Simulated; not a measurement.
Q: The table gives one normalised radial function P(r) = r R(r) of Cn in [Rn] 5f14 6d10 7s1 7p1 (r in bohr). Method: non-relativistic Kohn-Sham, PBE, spin-unpolarised, spherical densities, point nucleus; relativity is left out, which matters for an element this heavy; computed with a radial shooting solver on a logarithmic mesh with Libxc functionals.

r              P
0.001028   0.0004
0.001688   0.0009
0.002772   0.0024
0.004552   0.0058
0.007535   0.0135
0.01237    0.0272
0.02032    0.0440
0.03337    0.0441
0.05523   -0.0065
0.0907    -0.0660
0.1489     0.0126
0.2446     0.0812
0.4049    -0.1094
0.6648     0.0156
1.092      0.1978
1.793     -0.1419
2.968     -0.4788
4.873     -0.4404
8.003     -0.1900
13.14     -0.0309

Which n and l does it have? It may be an empty orbital.

A: n = 7, l = 1: the number of nodes gives n - l - 1 = 5, the rise at small r (about r^(l+1)) gives l, and the extent must fit the shell. The curve is that of 7p. 7p: eigenvalue -2.075 eV, 5 radial nodes at r = 0.0529, 0.143, 0.311, 0.649, 1.53 bohr, <r> = 4.57 bohr, 90 % of the charge inside 7.05 bohr.

Cost: the run behind this took 0.16 s on one thread (processor not recorded).
